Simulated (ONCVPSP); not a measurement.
**Pseudopotential generation for H (Z = 1): ONCV, PBE, fully relativistic.**

The input file (ONCVPSP 4.0.1):

```
# ATOM AND REFERENCE CONFIGURATION
# atsym  z   nc   nv     iexc    psfile
  H 1.00    0    1        4      upf
#
#   n    l    f
    1    0    1.00
#
# PSEUDOPOTENTIAL AND OPTIMIZATION
# lmax
    1
#
#   l,   rc,      ep,       ncon, nbas, qcut
    0    1.10    0.00    4    9    6.30
    1    1.10    0.08    4    8    8.60
#
# LOCAL POTENTIAL
# lloc, lpopt,  rc(5),   dvloc0
    4    2    0.90    0.00
#
# VANDERBILT-KLEINMAN-BYLANDER PROJECTORs
# l, nproj, debl
    0    2    0.90
    1    2    0.30
#
# MODEL CORE CHARGE
# icmod, fcfact, rcfact
    0    0.00    0.00
#
# LOG DERIVATIVE ANALYSIS
# epsh1, epsh2, depsh
   -2.00    5.00    0.02
#
# OUTPUT GRID
# rlmax, drl
    6.00    0.01
#
# TEST CONFIGURATIONS
# ncnf
    1
# nvcnf
#   n    l    f
    1
    1    0    0.50
#
```

Command:

```bash
oncvpspr.x < H.dat > H.out
```

Resulting log (shortened: citation, most of the input echo, consistency checks and plot data are left out):

```
ONCVPSP  (Optimized Norm-Conservinng Vanderbilt PSeudopotential)
relativistic version 4.0.1

#   n    l    f        energy (Ha)
    1    0    1.00    -2.3860181D-01

Reference configufation results
  iterations    20
  all-electron total energy (Ha)   -4.58934600D-01

Begin loop to  construct optimized pseudo wave functions
and semi-local pseudopoentials for all angular momenta

   Wellstate for l =  0  n =  2 kap= -1
     eigenvalue =   0.6614
     asymptotic potential =   1.1614
     half-point radius =  3.4389

Calculating optimized projector #   1

 for l=   0

    Fraction of norm inside rc  0.344777
    Optimizing pswf for qcut=   6.30 a_B^-1,  ecut=  19.87 Ha
    Residual kinetic energy error=  1.68D-04 Ha

    Energy error per electron        Cutoff
         Ha          eV             Ha
         0.01000     0.27211        7.76
         0.00100     0.02721       14.58
         0.00010     0.00272       23.15
         0.00001     0.00027      169.96

Calculating optimized projector #   2

 for l=   0

    Fraction of norm inside rc  0.173757
    Optimizing pswf for qcut=   6.30 a_B^-1,  ecut=  19.87 Ha
    Residual kinetic energy error=  1.91D-04 Ha

    Energy error per electron        Cutoff
         Ha          eV             Ha
         0.01000     0.27211        8.17
         0.00100     0.02721       15.21
         0.00010     0.00272       21.83
         0.00001     0.00027       67.18

   Wellstate for l =  1  n =  2 kap= -2
     eigenvalue =   0.0800
     asymptotic potential =   0.5800
     half-point radius = 11.2839

   Wellstate for l =  1  n =  3 kap= -2
     eigenvalue =   0.3800
     asymptotic potential =   0.8800
     half-point radius =  8.7442

Calculating optimized projector #   1

 for l=   1

    Fraction of norm inside rc  0.004522
    Optimizing pswf for qcut=   8.58 a_B^-1,  ecut=  36.83 Ha
    Residual kinetic energy error=  1.15D-08 Ha

    Energy error per electron        Cutoff
         Ha          eV             Ha
         0.01000     0.27211        0.48
         0.00100     0.02721        1.73
         0.00010     0.00272        4.74
         0.00001     0.00027       11.46

Calculating optimized projector #   2

 for l=   1

    Fraction of norm inside rc  0.014602
    Optimizing pswf for qcut=   8.58 a_B^-1,  ecut=  36.83 Ha
    Residual kinetic energy error=  4.01D-08 Ha

    Energy error per electron        Cutoff
         Ha          eV             Ha
         0.01000     0.27211        1.29
         0.00100     0.02721        3.31
         0.00010     0.00272        8.20
         0.00001     0.00027       16.65

   Wellstate for l =  1  n =  2 kap=  1
     eigenvalue =   0.0800

   Wellstate for l =  1  n =  3 kap=  1
     eigenvalue =   0.3800

Calculating optimized projector #   1

 for l=   1

    Fraction of norm inside rc  0.004523
    Optimizing pswf for qcut=   8.58 a_B^-1,  ecut=  36.83 Ha
    Residual kinetic energy error=  1.15D-08 Ha

    Energy error per electron        Cutoff
         Ha          eV             Ha
         0.01000     0.27211        0.48
         0.00100     0.02721        1.73
         0.00010     0.00272        4.74
         0.00001     0.00027       11.46

Calculating optimized projector #   2

 for l=   1

    Fraction of norm inside rc  0.014604
    Optimizing pswf for qcut=   8.58 a_B^-1,  ecut=  36.83 Ha
    Residual kinetic energy error=  4.02D-08 Ha

    Energy error per electron        Cutoff
         Ha          eV             Ha
         0.01000     0.27211        1.29
         0.00100     0.02721        3.31
         0.00010     0.00272        8.20
         0.00001     0.00027       16.66

Construct Vanderbilt / Kleinmman-Bylander projectors

B matrix Hermiticity error, ll=  0  kap= -1
   1   2    1.4895D-05

  Orthonormal projector coefficients -3.2320E+00 -1.1238E+00

B matrix Hermiticity error, ll=  1  kap= -2
   1   2    1.1751D-07

  Orthonormal projector coefficients -4.5045E+00 -4.5652E-01

B matrix Hermiticity error, ll=  1  kap=  1
   1   2    1.1750D-07

  Orthonormal projector coefficients -4.4822E+00 -4.5643E-01

 Orthonormal scalar projector coefficients, l =  1
 -4.4971E+00 -4.5649E-01 -8.5257E-08 -6.6601E-09

 Orthonormal spin-orbit projector coefficients, l =  1
 -1.5249E-02  2.8691E-04  3.9469E-05 -2.7001E-05

Pseudoatom total energy   -0.458422

Diagnostic tests using Vanderbilt-Kleinman-Bylander pseudopotentials
  relativistic with J = L +/- 1/2 projectors

   l  kap   rcore       rmatch      e in        delta e    norm test   slope test

   0  -1   1.1029890   1.1364782  -0.2386018  -0.0000021   1.0000085   1.0000305
   0  -1   1.1029890   1.1364782   0.6613982   0.0000002   1.0000405   1.0000405

   1  -2   1.1029890   1.1364782   0.0800000  -0.0000010   1.0000212   1.0000212
   1   1   1.1029890   1.1364782   0.0799986   0.0000016   1.0000214   1.0000214
   1  -2   1.1029890   1.1364782   0.3800000   0.0000009   1.0000234   1.0000234
   1   1   1.1029890   1.1364782   0.3799968   0.0000034   1.0000236   1.0000236

Diagnostic tests using Vanderbilt-Kleinman-Bylander pseudopotentials
  relativistic with scalar and spin-orbit non-local projectors

   l  kap   rcore       rmatch      e in        delta e    norm test   slope test

   0  -1   1.1029890   1.1364782  -0.2386018  -0.0000021   1.0000085   1.0000305
   0  -1   1.1029890   1.1364782   0.6613982   0.0000002   1.0000405   1.0000405

   1  -2   1.1029890   1.1364782   0.0800000  -0.0000009   1.0000212   1.0000212
   1   1   1.1029890   1.1364782   0.0799986   0.0000017   1.0000214   1.0000214
   1  -2   1.1029890   1.1364782   0.3800000   0.0000010   1.0000234   1.0000234
   1   1   1.1029890   1.1364782   0.3799968   0.0000034   1.0000236   1.0000236

Ghost test for J = L + 1/2

 Testing for bound ghosts
   n   l    E NL Schr. Eq   E Basis Diag.   E Cutoff

   1   0       -0.238604       -0.178329    285.28

 Testing for highly-localized positive-energy ghosts
       l    <radius>/rc     E Basis Diag.   E Cutoff

Ghost test for J = L - 1/2

 Testing for bound ghosts
   n   l    E NL Schr. Eq   E Basis Diag.   E Cutoff

   1   0       -0.238604       -0.178329    285.28

 Testing for highly-localized positive-energy ghosts
       l    <radius>/rc     E Basis Diag.   E Cutoff

Test configuration 0

   n   l kap    f        eae           eps        diff
   1   0  -1  1.0000   -0.23860181   -0.23860387   -2.06E-06

    Total energies and differences
      AE_ref= -4.58934600E-01  AE_tst= -4.58934600E-01  dif=  0.00E+00
      PS_ref= -4.58422015E-01  PS_tst= -4.58422015E-01  dif=  3.00E-15
      PSP excitation error= -3.00E-15

Test configuration 1

   n   l kap    f        eae           eps        diff
   1   0  -1  0.5000   -0.46601318   -0.46564673    3.66E-04

    Total energies and differences
      AE_ref= -4.58934600E-01  AE_tst= -2.83946892E-01  dif=  1.75E-01
      PS_ref= -4.58422015E-01  PS_tst= -2.83503191E-01  dif=  1.75E-01
      PSP excitation error=  6.89E-05
```

The run took about 3.2 s on one core of a shared server CPU.
